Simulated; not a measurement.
Values are calculated unless marked as measured or tabulated.
Orbital eigenvalues (eV) of the fermium ion Fm+, [Rn] 5f12 7s1, at several levels of relativity; Dirac values are averaged over j with weights 2j + 1. Spin-unpolarised spherical Kohn-Sham, PBE, point nucleus unless stated (finite: rms radius 5.8852 fm), a radial shooting solver on a logarithmic mesh with Libxc functionals. A level marked "c x" has the speed of light scaled by that factor and shares open shells by 2j + 1; other Dirac levels either fill j = l - 1/2 first or share by 2j + 1.

| shell | non-rel. | Dirac, 2j+1 shares | Dirac, low j first | Dirac, c x 100 | change of magnitude, last against first (%) |
|---|---|---|---|---|---|
| 4p | -1285.8 | -1461.3 | -1461.1 | -1285.8 | 0.00 |
| 4d | -1007.8 | -999.05 | -998.81 | -1007.8 | 0.00 |
| 4f | -619.04 | -569.72 | -569.49 | -619.04 | 0.00 |
| 5s | -314.75 | -441.57 | -441.37 | -314.76 | 0.00 |
| 5p | -254.19 | -297.67 | -297.49 | -254.19 | 0.00 |
| 5d | -146.61 | -142.57 | -142.41 | -146.61 | 0.00 |
| 6s | -45.108 | -66.546 | -66.478 | -45.109 | 0.00 |
| 6p | -28.892 | -33.401 | -33.359 | -28.892 | 0.00 |
| 5f | -19.926 | -11.605 | -11.505 | -19.925 | 0.00 |
| 7s | -7.8714 | -9.5854 | -9.5798 | -7.8715 | 0.00 |
| 6d (empty) | -7.6076 | -6.2653 | -6.2567 | -7.6075 | 0.00 |
| 7p (empty) | -5.2794 | -5.2720 | -5.2697 | -5.2794 | 0.00 |

Cost: 4 timed runs behind this took 0.15 to 0.23 s of wall time each, on one thread of Arm Neoverse V2. The hosts were shared with other jobs.
